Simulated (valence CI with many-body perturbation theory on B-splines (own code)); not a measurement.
# Forbidden lines of Rg LXII

Calculated by valence CI with perturbative core correlation (CI+MBPT): four valence electrons over a frozen Dirac-Fock core [Kr] 4d10, radial functions for each j: 8 s, 8 p, 9 d, 9 f, 6 g, 3 h, 2 i, with the one-electron correlation potential Σ1 (screened to all orders), the two-electron term Σ2, the three-electron term Σ3, Breit, model QED; selected single and double excitations, second order for the rest (own B-spline code, finite nucleus).

No measured spectrum was set against this ion. As an estimate, large intervals hold to a few tenths of a per cent, small ones and those within an open d or f shell to about a per cent. Only levels of the ground parity were solved; by the run's estimate the other parity begins above the list, which can be wrong where configurations are misplaced. The start configuration was taken from a lighter ion of the sequence.

Lines 51 to 100 of 120 in falling wavelength, among levels below 983890 cm⁻¹, chosen from the decays that carry over 1 % of a level's rate. Wavelengths and rates use the calculated energies. Electric multipoles are in the length gauge, E1 and E2 with the static RPA response of the core. Weak lines are less certain than strong ones. Lines between different terms over intervals too small for the method are left out, as are lines whose strength nearly cancels. Branching is blank where the lifetime is uncertain.

Levels are named by their leading jj configuration (3d3/2^4 stands for four electrons in 3d with j = 3/2), which in mixed levels can hold well under half, so a name can repeat and another be missing. Letters in brackets count levels of one name in rising energy.

```
λ vac (Å)                      Upper                    Lower  Type   A (s⁻¹)  Branch %
    326.4  (4f5/2^2 4f7/2^2) J=7 [a]  (4f5/2^3 4f7/2) J=6 [a]    M1  4.99e+05      60.0
    325.7  (4f5/2^2 4f7/2^2) J=4 [b]  (4f5/2^3 4f7/2) J=5 [b]    M1  5.22e+04       6.7
    324.8  (4f5/2^2 4f7/2^2) J=8 [a]      (4f5/2^3 4f7/2) J=8    M1  5.15e+05      68.0
    324.0    (4f5/2^3 4f7/2) J=2 [a]            (4f5/2^4) J=2    M1  3.84e+05      99.9
    320.4  (4f5/2^2 4f7/2^2) J=8 [a]      (4f5/2^3 4f7/2) J=7    M1  2.42e+05      31.9
    318.3  (4f5/2^2 4f7/2^2) J=2 [a]  (4f5/2^3 4f7/2) J=3 [b]    M1  2.73e+05      21.6
    317.8  (4f5/2^2 4f7/2^2) J=1 [a]  (4f5/2^3 4f7/2) J=2 [b]    M1  4.15e+05      49.5
    315.4  (4f5/2^2 4f7/2^2) J=4 [a]  (4f5/2^3 4f7/2) J=3 [a]    M1  3.51e+05      22.7
    315.4    (4f5/2^3 4f7/2) J=3 [b]            (4f5/2^4) J=2    M1  8.48e+05      95.7
    315.3  (4f5/2^2 4f7/2^2) J=2 [b]  (4f5/2^3 4f7/2) J=2 [b]    M1  6.49e+05      61.5
    314.9  (4f5/2^2 4f7/2^2) J=6 [b]  (4f5/2^3 4f7/2) J=5 [b]    M1  1.98e+05      42.0
    313.9  (4f5/2^2 4f7/2^2) J=3 [a]  (4f5/2^3 4f7/2) J=3 [b]    M1  4.84e+04       4.1
    313.7  (4f5/2^2 4f7/2^2) J=5 [b]  (4f5/2^3 4f7/2) J=5 [b]    M1  3.24e+05      57.5
    310.9  (4f5/2^2 4f7/2^2) J=4 [c]  (4f5/2^3 4f7/2) J=5 [b]    M1  2.45e+04       2.1
    305.9  (4f5/2^2 4f7/2^2) J=2 [a]  (4f5/2^3 4f7/2) J=3 [a]    M1  2.30e+05      18.2
    305.9  (4f5/2^2 4f7/2^2) J=3 [a]  (4f5/2^3 4f7/2) J=2 [a]    M1  6.70e+05      56.9
    305.4  (4f5/2^2 4f7/2^2) J=5 [a]  (4f5/2^3 4f7/2) J=6 [a]    M1  4.14e+04       3.5
    303.8  (4f5/2^2 4f7/2^2) J=6 [a]  (4f5/2^3 4f7/2) J=5 [a]    M1  1.44e+06      91.2
    302.3    (4f5/2^3 4f7/2) J=4 [a]            (4f5/2^4) J=4    M1  6.74e+05      99.9
    301.9  (4f5/2^2 4f7/2^2) J=3 [a]  (4f5/2^3 4f7/2) J=3 [a]    M1  3.43e+05      29.1
    300.6    (4f5/2^3 4f7/2) J=2 [b]            (4f5/2^4) J=2    M1  1.35e+05      99.7
    300.4  (4f5/2^2 4f7/2^2) J=2 [b]  (4f5/2^3 4f7/2) J=3 [b]    M1  9.54e+04       9.0
    293.1  (4f5/2^2 4f7/2^2) J=2 [b]  (4f5/2^3 4f7/2) J=2 [a]    M1  3.06e+05      29.0
    292.4  (4f5/2^2 4f7/2^2) J=2 [c]  (4f5/2^3 4f7/2) J=2 [b]    M1  7.89e+04       6.9
    291.9  (4f5/2^2 4f7/2^2) J=2 [a]  (4f5/2^3 4f7/2) J=1 [a]    M1  7.45e+05      59.0
    290.3  (4f5/2^2 4f7/2^2) J=4 [b]  (4f5/2^3 4f7/2) J=3 [b]    M1  3.61e+05      46.1
    290.3      (4f5/2^2 4f7/2^2) J=9      (4f5/2^3 4f7/2) J=8    M1  5.32e+05      99.9
    286.8  (4f5/2^2 4f7/2^2) J=4 [a]  (4f5/2^3 4f7/2) J=4 [a]    M1  9.10e+05      58.9
    286.0  (4f5/2^2 4f7/2^2) J=5 [a]  (4f5/2^3 4f7/2) J=4 [a]    M1  7.42e+05      62.5
    284.8  (4f5/2^2 4f7/2^2) J=3 [b]  (4f5/2^3 4f7/2) J=2 [b]    M1  1.21e+05      22.1
    284.7  (4f5/2^2 4f7/2^2) J=8 [b]      (4f5/2^3 4f7/2) J=8    M1  3.92e+03       1.5
    283.2    (4f5/2^3 4f7/2) J=6 [a]            (4f5/2^4) J=4    E2  4.78e+01       1.9
    281.3  (4f5/2^2 4f7/2^2) J=8 [b]      (4f5/2^3 4f7/2) J=7    M1  2.51e+05      97.9
    280.0  (4f5/2^2 4f7/2^2) J=4 [b]  (4f5/2^3 4f7/2) J=3 [a]    M1  1.74e+05      22.2
    279.6  (4f5/2^2 4f7/2^2) J=2 [c]  (4f5/2^3 4f7/2) J=3 [b]    M1  2.18e+05      19.2
    278.8  (4f5/2^2 4f7/2^2) J=1 [a]  (4f5/2^3 4f7/2) J=1 [a]    M1  4.20e+05      50.0
    278.5  (4f5/2^2 4f7/2^2) J=4 [c]  (4f5/2^3 4f7/2) J=3 [b]    M1  8.65e+05      74.2
    275.9    (4f5/2^3 4f7/2) J=3 [a]            (4f5/2^4) J=4    M1  2.54e+05      92.3
    275.5  (4f5/2^2 4f7/2^2) J=3 [a]  (4f5/2^3 4f7/2) J=4 [a]    M1  4.97e+04       4.2
    273.2  (4f5/2^2 4f7/2^2) J=2 [c]  (4f5/2^3 4f7/2) J=2 [a]    M1  3.43e+05      30.1
    272.6  (4f5/2^2 4f7/2^2) J=3 [b]  (4f5/2^3 4f7/2) J=3 [b]    M1  9.86e+04      18.0
    270.0  (4f5/2^2 4f7/2^2) J=2 [c]  (4f5/2^3 4f7/2) J=3 [a]    M1  3.49e+05      30.7
    269.6  (4f5/2^2 4f7/2^2) J=6 [b]      (4f5/2^3 4f7/2) J=7    M1  1.72e+04       3.6
    269.0  (4f5/2^2 4f7/2^2) J=4 [c]  (4f5/2^3 4f7/2) J=3 [a]    M1  8.51e+04       7.3
    266.6  (4f5/2^2 4f7/2^2) J=3 [b]  (4f5/2^3 4f7/2) J=2 [a]    M1  1.20e+05      21.9
    266.5    (4f5/2^3 4f7/2) J=3 [b]            (4f5/2^4) J=4    M1  3.83e+04       4.3
    265.2  (4f5/2^2 4f7/2^2) J=6 [b]  (4f5/2^3 4f7/2) J=6 [a]    M1  2.22e+05      47.2
    264.3  (4f5/2^2 4f7/2^2) J=5 [b]  (4f5/2^3 4f7/2) J=6 [a]    M1  1.96e+05      34.7
    264.0  (4f5/2^2 4f7/2^2) J=7 [b]      (4f5/2^3 4f7/2) J=8    M1  1.60e+05          
    263.5  (4f5/2^2 4f7/2^2) J=3 [b]  (4f5/2^3 4f7/2) J=3 [a]    M1  3.18e+04       5.8
```

The calculation behind this needed 3.9 min (wall time) on one thread of Arm Neoverse V1. The host was shared, so the time is rough.
